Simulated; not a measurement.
The aim was a calculation of C₂H₈ClNSi (SMILES CNC[SiH2]Cl), singlet, at a GFN2-xTB geometry with B3LYP/STO-3G.

The program was given this input:
Input:
```yaml
crystal:
  periodic: [false, false, false]
  atoms:
    - {symbol: C, position: [2.86264030, 0.36206648, 0.77791815]}
    - {symbol: N, position_ang: [1.41876138, 0.25324269, 0.77122247]}
    - {symbol: C, position_ang: [0.81570371, 0.75874337, -0.45096661]}
    - {symbol: Si, position_ang: [-1.08236592, 0.63418656, -0.34185398]}
    - {symbol: Cl, position_ang: [-1.57507505, -1.31760039, -0.19019063]}
    - {symbol: H, position_ang: [3.24728566, -0.06071979, 1.70440658]}
    - {symbol: H, position_ang: [3.13229669, 1.41839054, 0.73803762]}
    - {symbol: H, position_ang: [3.34398425, -0.14761666, -0.07152338]}
    - {symbol: H, position_ang: [1.15463725, -0.71892690, 0.90311079]}
    - {symbol: H, position_ang: [1.10659520, 1.80856753, -0.54570373]}
    - {symbol: H, position_ang: [1.20418489, 0.24952941, -1.35150958]}
    - {symbol: H, position_ang: [-1.57100729, 1.31917975, 0.84811661]}
    - {symbol: H, position_ang: [-1.68997159, 1.15463308, -1.56600501]}
basis:
  gaussian:
    orbitals: STO-3G
hamiltonian:
  xc: b3lyp
```

Output, abridged:

```
Error: invalid value for `crystal.atoms`: an atom of a molecule in open space has symbol and position_ang alone
```

Q: Find the mistake and give the fix.

A: position was typed without its unit. The program stops before any SCF cycle: `Error: invalid value for 'crystal.atoms': an atom of a molecule in open space has symbol and position_ang alone`. Mend: position_ang.
```diff
   atoms:
-    - {symbol: C, position: [2.86264030, 0.36206648, 0.77791815]}
+    - {symbol: C, position_ang: [2.86264030, 0.36206648, 0.77791815]}
```
The mended run converges to -875.46815 Eh.
